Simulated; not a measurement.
A search over several starts for the lowest SCF solution of InMe2Br (C2H6BrIn) at the given spin, in a small basis.

```yaml
crystal:
  periodic: [false, false, false]
  atoms:
    - {symbol: In, position_ang: [-0.230388, -0.393146, -0.002170]}
    - {symbol: C, position_ang: [1.898185, -0.731418, -0.001545]}
    - {symbol: H, position_ang: [2.336460, -0.341305, 0.929559]}
    - {symbol: H, position_ang: [2.364557, -0.213284, -0.852842]}
    - {symbol: H, position_ang: [2.091784, -1.809988, -0.073431]}
    - {symbol: C, position_ang: [-1.565804, 1.298609, 0.004934]}
    - {symbol: H, position_ang: [-2.601432, 0.939771, 0.073104]}
    - {symbol: H, position_ang: [-1.438327, 1.876293, -0.923120]}
    - {symbol: H, position_ang: [-1.343177, 1.954322, 0.859967]}
    - {symbol: Br, position_ang: [-1.511858, -2.579853, -0.014465]}
basis:
  gaussian: {orbitals: def2-SVP, initial_orbitals: start.molden}
hamiltonian: {xc: pbe0, dispersion: d4}
output: {orbitals: {seedname: orbitals}}
```

The file start.molden holds the orbitals of an earlier run on this structure, at another level or in another basis.

```sh
$ dft run in.yaml --threads 4 --pin off --events-out ev --progress --plain --max-ram 3916MiB
```

Output, abridged:

```
Functional definition: PBE0
1248 factors; integrals over basis functions are off by at most 1.3e-3 eV
mean field evaluation 1: about -77372.4982 eV, gradient 4.4e0 eV
mean field evaluation 2: about -77372.5362 eV, gradient 3.9e-2 eV
mean field evaluation 4: about -77372.6311 eV, gradient 6.3e-4 eV
mean field evaluation 8: about -77363.4263 eV, gradient 6.0e1 eV
mean field evaluation 16: about -77372.6311 eV, gradient 6.3e-2 eV
mean field -77372.63110759 eV, -2843.3917481511 hartree, gradient 1.9e-5 eV, S^2 0.000000; 1 other end points of the search recorded, 0 dependent functions left out
reference -77372.63114210 eV, -2843.3917494192 hartree; 37, 37 occupied and 79, 79 virtual orbitals, 1248 factors
Total energy: -77372.79236632 eV, -2843.3976742998 hartree
```

Run time 1.9 s (4 threads of Arm Neoverse V2 on a shared host).

In the def2 sets In takes a core potential; there is no spin–orbit coupling.
